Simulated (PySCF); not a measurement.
## [ThH2]2+ at several levels of theory

Computed with PySCF 2.14.0 (density fitting, no spin-orbit coupling) at the geometry relaxed with PBE0:

```xyz
3
[ThH2]2+ (singlet)
Th    0.0000    0.0000   -0.1639
H     1.5604    0.0000    0.9714
H    -1.5604    0.0000    0.9714
```

```json
{"level": "PBE0", "basis": "Th Stuttgart RSC 1997 with ECP60, H def2-SVP", "state": "singlet", "HOMO (eV)": "-19.67", "gap (eV)": "5.20", "charge on Th1 (e)": "1.91", "population of f-type functions on Th1 (core shells left out)": "0.39", "dipole about the centre of mass (D)": "2.60", "largest force component (eV/Å)": "0.00"}
{"level": "HF", "basis": "the same", "state": "singlet", "HOMO (eV)": "-22.52", "gap (eV)": "11.32", "charge on Th1 (e)": "2.06", "population of f-type functions on Th1 (core shells left out)": "0.25", "dipole about the centre of mass (D)": "3.40", "largest force component (eV/Å)": "0.24"}
{"level": "TPSSh", "basis": "the same", "state": "singlet", "HOMO (eV)": "-19.10", "gap (eV)": "3.76", "charge on Th1 (e)": "1.94", "population of f-type functions on Th1 (core shells left out)": "0.42", "dipole about the centre of mass (D)": "2.63", "largest force component (eV/Å)": "0.03"}
```

Charges are Mulliken's, which hang on the basis. The relaxation used the grid (50, 194), these runs (75, 302) or, all-electron (x2c bases, spin-free X2C Hamiltonian), (99, 590).

Problem. What does PBE0 with Th Stuttgart RSC 1997 with ECP60, H def2-TZVP give here?

Solution. state singlet, HOMO (eV) -19.69, gap (eV) 5.21, charge on Th1 (e) 1.87, population of f-type functions on Th1 (core shells left out) 0.40, dipole about the centre of mass (D) 2.60, largest force component (eV/Å) 0.02. Time: 10 s on 2 threads of Arm Neoverse V1 (shared host), from free ions and atoms.

In the first row's basis the gap widens with exact exchange: 3.8 to 5.2 eV for TPSSh, PBE0 (a fixed share); 11.3 eV for Hartree–Fock (rising or full at long range).

No other spin state of this charge was computed.
